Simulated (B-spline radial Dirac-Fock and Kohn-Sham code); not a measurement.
## Auger decay of the 4f7/2 hole in Pu

System: atomic plutonium in the configuration [Rn] 5f5 7s2 7p1 (not the ground configuration).

Input of the calculation (task.json; shells as n, l, electrons):

```json
{"items": [{
  "Z": 94,
  "q": 0,
  "cfg": [[1, 0, 2], [2, 0, 2], [2, 1, 6], [3, 0, 2], [3, 1, 6], [3, 2, 10], [4, 0, 2], [4, 1, 6], [4, 2, 10], [4, 3, 14], [5, 0, 2], [5, 1, 6], [5, 2, 10], [5, 3, 5], [6, 0, 2], [6, 1, 6], [7, 0, 2], [7, 1, 1]],
  "A": 244,
  "rrms": 5.8948,
  "do": ["binding", "quiet", "decay"],
  "holes": ["K", "L1", "L2", "L3", "M1", "M2", "M3", "M4", "M5", "N1", "N2", "N3", "N4", "N5", "N6", "N7"]
}]}
```

Run with: `python xray_run.py task.json out`

Model: independent-particle rates on relativistic LDA orbitals of the hole state (multipoles up to L = 3, Coulomb Auger matrix elements, transition energies from Dirac-Fock). Program: an atomic code on a B-spline grid. Kinetic energies are configuration averages from the vacuum level; the two-hole energies are estimated from single-hole states.

| transition | kinetic energy (eV) | width (meV) | share (%) |
| --- | --- | --- | --- |
| N7-O1O7 | 44.50 | 23.7 | 5.8 |
| N7-O3O4 | 57.85 | 38.0 | 9.2 |
| N7-O3O5 | 68.76 | 95.4 | 23.2 |
| N7-O2O7 | 115.4 | 22.9 | 5.6 |
| N7-O4O5 | 174.4 | 11.9 | 2.9 |
| N7-O3O7 | 178.4 | 41.4 | 10.1 |
| N7-O4O7 | 285.3 | 35.8 | 8.7 |
| N7-O5O7 | 295.3 | 49.7 | 12.1 |
| N7-O6O7 | 403.2 | 9.88 | 2.4 |
| N7-O7O7 | 404.2 | 10.4 | 2.5 |

The listed channels hold 82 % of the non-radiative rate. Summed by principal shells, of 0.411 eV in all: NOO 88.9 %, NOP 10.3 %, NOQ 0.6 %.
